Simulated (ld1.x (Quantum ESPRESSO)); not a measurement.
**Building the TM potential for polonium (Wu–Cohen, scalar-relativistic).**

| Quantity | Value |
| --- | --- |
| Element | polonium |
| Generator | ld1.x (Quantum ESPRESSO) 7.5 |
| Type | norm-conserving Troullier–Martins (Kleinman–Bylander form) |
| Functional | Wu–Cohen |
| Relativity | scalar-relativistic |
| Frozen core | [Xe] 4f14 5d10 |
| Valence charge | 6 |
| Reference configuration | 6s2 6p3.5 (charge +0.5) |
| Partial waves | 6s (bound): rc 1.50 bohr; 6p (bound): rc 2.10 bohr; 6d channel at 0.3 Ry: rc 1.70 bohr |
| Local potential | all-electron potential smoothed inside 1.55 bohr (lloc = -2) |
| Core correction | none |

(1) Estimate the cutoffs (Ry, on a coarse ladder) from which the occupation-weighted sum of valence levels, in a spherical-Bessel basis at the reference potential, stays within 10 and 1 mRy of its value at 400 Ry.

(2) Does the potential have ghost states?

(3) Which valence shell sets the plane-wave cutoff?

Results:

(1) 55 Ry and 140 Ry.

(2) Ghost states, extra bound levels that the all-electron valence spectrum of the same l lacks: d at -57.1 eV, s at -17.3 eV. A true bound ghost makes a file unfit for plane-wave use.

(3) 6s: its level needs 110 Ry to come within 1 mRy, against 15 Ry for 6p.

Its largest configuration-test error is +155 meV (6s2 6p2). 2 of 7 tests not solved or not reliable.

Time and hardware: the calculation behind this took 5.2 s on one thread (processor not recorded).
